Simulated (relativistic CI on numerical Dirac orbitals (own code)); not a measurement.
**One change at a time: Cm⁸⁵⁺**

Base calculation: Dirac-Coulomb-Breit CI, KLI orbitals optimised for each configuration, a model potential for QED, unscaled Slater integrals.

CI space (outside the closed core [Ne]): 3s, 3p, 3d, 4s, 4p, 4d, 4f, 5s, 5p, 5d, 5f, 5g, 6s, 6p, 6d, 7s, 7p. Levels of other configurations are missing.

Variants: (1) one mean potential for all configurations. Shifts of the energy above 3s ²S1/2, in eV, for the lowest level and the first level of each name with at least 55 % of one term (blank where a level changes its place among those of its configuration and J or its character, or is not in the variant):

```tsv
Level	Base	Δ(1)
3s ²S1/2	0.0	0.0
3p ²P°1/2	246.4	+0.3
3p ²P°3/2	1585.1	+0.3
3d ²D3/2	1842.7	-0.1
3d ²D5/2	2121.7	-0.1
4s ²S1/2	6246.3	-0.6
4p ²P°1/2	6346.7	-0.5
4p ²P°3/2	6894.4	-0.5
4d ²D3/2	6991.9	-0.7
4d ²D5/2	7112.4	-0.7
4f ²F°5/2	7160.0	-1.0
4f ²F°7/2	7213.4	-1.0
5s ²S1/2	9000.6	-0.8
5p ²P°1/2	9050.4	-0.7
5p ²P°3/2	9325.0	-0.8
5d ²D3/2	9372.5	-0.8
5d ²D5/2	9434.6	-0.8
5f ²F°5/2	9458.4	-1.0
5f ²F°7/2	9485.9	-1.0
5g ²G7/2	9489.0	-1.0
5g ²G9/2	9505.2	-1.0
6s ²S1/2	10448.9	-0.9
```

At this charge energies of transitions that change n are usually good to better than 1 %, and those within a shell (Δn = 0) to a few per cent.

Ionisation energy from the two ground configurations alone: base 13546.2 eV. The NIST ASD value (theoretical) is 13550 eV.

Time and hardware: of two timed runs behind this, the shorter took 0.77 s of wall time and the longer 1 s, on one thread (processor not recorded).
